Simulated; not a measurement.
Program: an electronic-structure code.

input.yaml

```yaml
crystal:
  periodic: [false, false, false]
  atoms:
    - { symbol: B, position_ang: [-1.8298, 1.0733, 0.5061] }
    - { symbol: Sn, position_ang: [-0.7262, -0.355, -0.6987] }
    - { symbol: S, position_ang: [0.5584, 0.8124, -2.3725] }
    - { symbol: O, position_ang: [0.5458, -1.4003, 0.4937] }
    - { symbol: C, position_ang: [1.4127, -0.5356, 1.0303] }
    - { symbol: H, position_ang: [-2.5895, 0.7625, 1.3596] }
    - { symbol: H, position_ang: [-1.7452, 2.2749, 0.2736] }
    - { symbol: H, position_ang: [-1.7973, -1.4195, -1.5099] }
    - { symbol: H, position_ang: [1.2096, -0.3664, -2.7363] }
    - { symbol: H, position_ang: [2.0824, -1.0968, 1.7479] }
    - { symbol: H, position_ang: [2.0283, -0.0721, 0.2734] }
    - { symbol: H, position_ang: [0.9277, 0.2675, 1.6669] }
basis:
  gaussian: { orbitals: def2-SVP }
hamiltonian:
  xc: hf
neb:
  order_check: false
  images: 9
  f_tol: 0.05
  max_iterations: 8
  final_atoms:
    - { symbol: B, position_ang: [-1.8298, 1.0733, 0.5061] }
    - { symbol: Sn, position_ang: [-0.7262, -0.355, -0.6987] }
    - { symbol: S, position_ang: [0.5584, 0.8124, -2.3725] }
    - { symbol: O, position_ang: [0.5458, -1.4003, 0.4937] }
    - { symbol: C, position_ang: [1.4127, -0.5356, 1.0303] }
    - { symbol: H, position_ang: [-2.5895, 0.7625, 1.3596] }
    - { symbol: H, position_ang: [-1.7452, 2.2749, 0.2736] }
    - { symbol: H, position_ang: [-1.7973, -1.4195, -1.5099] }
    - { symbol: H, position_ang: [1.2096, -0.3664, -2.7363] }
    - { symbol: H, position_ang: [2.0824, -1.0968, 1.7479] }
    - { symbol: H, position_ang: [1.00844, -2.26506, 0.62884] }
    - { symbol: H, position_ang: [0.9277, 0.2675, 1.6669] }
  initial_path: idpp
  optimiser: cg
```

Command:

```bash
$ dft run input.yaml --threads 2 --pin off --max-ram 3072MiB --backend cpu --events-out ev --progress --plain --runs-dir out
```

Q: Does this input run?

A: The program refused the input.

```
Error: YAML parse error: error: line 39 column 14: unknown variant `cg`, expected one of quadratic_models, fire, lbfgs
  --> <input>:39:14
   |
37 |     - { symbol: H, position_ang: [0.9277, 0.2675, 1.6669] }
38 |   initial_path: idpp
39 |   optimiser: cg
   |              ^ unknown variant `cg`, expected one of quadratic_models, fire, lbfgs
```

The run behind this (12 atoms in its input) lasted 0.02 s of wall time on 2 threads of Intel Xeon 6975P-C (Granite Rapids). The host was shared, so the time is rough. The program was a development build.
